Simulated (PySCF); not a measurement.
The PySCF input:
```python
from pyscf import gto, scf, dft

mol = gto.M(
    atom='''
Se   -0.003007    0.004701    0.442483
Cl    1.061722   -1.326566   -0.820968
Cl    1.812304    1.458836    0.396540
Cl   -1.050276    1.308670   -0.863321
Cl   -1.817736   -1.450343    0.402783
''',
    basis='sto-3g',
    charge=0,
    spin=0,
    verbose=4,
)

mf = dft.UKS(mol)
mf.xc = 'camb3lyp'
mf.kernel()
```

**Question.** Predict the dipole moment from CAMB3LYP/STO-3G (PySCF).

**Answer.** 0.09 D

**Question.** What is the computed HOMO energy (CAMB3LYP/STO-3G)?

**Answer.** -7.30 eV

**Question.** Give the total energy at the level CAMB3LYP/STO-3G.

**Answer.** -4195.5674 Eh

**Question.** What Mulliken (on the basis functions themselves) charges in atom order does CAMB3LYP/STO-3G give?

**Answer.** Se1 0.77, Cl2 -0.09, Cl3 -0.30, Cl4 -0.09, Cl5 -0.30

**Question.** Give the nuclear repulsion energy at the level CAMB3LYP/STO-3G.

**Answer.** 824.7793 Eh

**Question.** Give the HOMO-LUMO gap at the level CAMB3LYP/STO-3G.

**Answer.** 6.40 eV
